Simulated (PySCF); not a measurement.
Isomers of C8H5NO, one GFN2-xTB conformer each. Single-point energies are computed at PBE0/pcSseg-1 (PySCF, gas phase, no added dispersion term), electronic only.

| SMILES | GFN2-xTB relative energy (kcal/mol) |
| --- | --- |
| N#Cc1cccc(C=O)c1 | 0.3 |
| N#Cc1ccc(C=O)cc1 | 0.0 |
| C#CC(=O)c1ccccn1 | 20.4 |
| N#Cc1ccccc(=O)c1 | 22.6 |
| N#CC(=O)c1ccccc1 | 4.1 |

Conformers: `[N:1]#[C:2][c:3]1[cH:4][cH:5][cH:6][c:7]([CH:8]=[O:9])[cH:10]1` with C6–C7–C8–O9 180°; `[N:1]#[C:2][c:3]1[cH:4][cH:5][c:6]([CH:7]=[O:8])[cH:9][cH:10]1` with C5–C6–C7–O8 0°; `[CH:1]#[C:2][C:3](=[O:4])[c:5]1[cH:6][cH:7][cH:8][cH:9][n:10]1` with C2–C3–C5–C6 180°; `[N:1]#[C:2][C:3](=[O:4])[c:5]1[cH:6][cH:7][cH:8][cH:9][cH:10]1` with C2–C3–C5–C6 180°.

What does PBE0/pcSseg-1 give for the same structures?

| SMILES | PBE0/pcSseg-1 E (Eh) | PBE0/pcSseg-1 (kcal/mol) | GFN2-xTB (kcal/mol) | point group |
| --- | --- | --- | --- | --- |
| N#Cc1ccc(C=O)cc1 | -437.25479 | 0.0 | 0.0 | Cs |
| N#Cc1cccc(C=O)c1 | -437.25448 | 0.2 | 0.3 | Cs |
| N#CC(=O)c1ccccc1 | -437.24864 | 3.9 | 4.1 | Cs |
| N#Cc1ccccc(=O)c1 | -437.21280 | 26.3 | 22.6 | Cs |
| C#CC(=O)c1ccccn1 | -437.19027 | 40.5 | 20.4 | Cs |

Both levels put the same isomer lowest; measured from each level's own lowest isomer, the values differ by up to 20.1 kcal/mol (C#CC(=O)c1ccccn1: 20.4 against 40.5). As drawn, the lowest has a C≡N group, which the highest lacks; the highest has a C≡C bond, which the lowest lacks. Neighbours under 2.5 kcal/mol apart (N#Cc1ccc(C=O)cc1 and N#Cc1cccc(C=O)c1) can change places with a better method, another conformer or zero-point energy.

Which frontier levels, dipoles and rotational constants go with these structures?

```
          SMILES  HOMO (eV, PBE0/pcSseg-1)  LUMO (eV)  dipole (D)       A, B, C (MHz)
N#Cc1ccc(C=O)cc1                     -8.09      -2.83        2.47  5086, 720.6, 631.1
N#Cc1cccc(C=O)c1                     -8.08      -2.52        5.56  2312, 997.6, 696.9
N#CC(=O)c1ccccc1                     -8.23      -2.98        4.95  2950, 994.3, 743.7
N#Cc1ccccc(=O)c1                     -7.61      -3.18        5.20   2201, 1121, 742.7
C#CC(=O)c1ccccn1                     -7.62      -2.48        3.54   2951, 1035, 766.2
```

As an exercise, what shares would exp(−E/RT) give at 500 K from these electronic energies alone (no entropy, no degeneracies)?

RT = 0.994 kcal/mol: N#Cc1ccc(C=O)cc1 54.2 %, N#Cc1cccc(C=O)c1 44.7 %, N#CC(=O)c1ccccc1 1.1 %, N#Cc1ccccc(=O)c1 under 0.1 %, C#CC(=O)c1ccccn1 under 0.1 %.

Cost: 5 timed runs behind this (PBE0/pcSseg-1 NMR shielding; inputs of 15 atoms) needed 20 to 81 s of wall time each (median 32 s), on one thread of Intel Xeon at 2.7 GHz (where recorded). Some hosts were shared with other jobs.
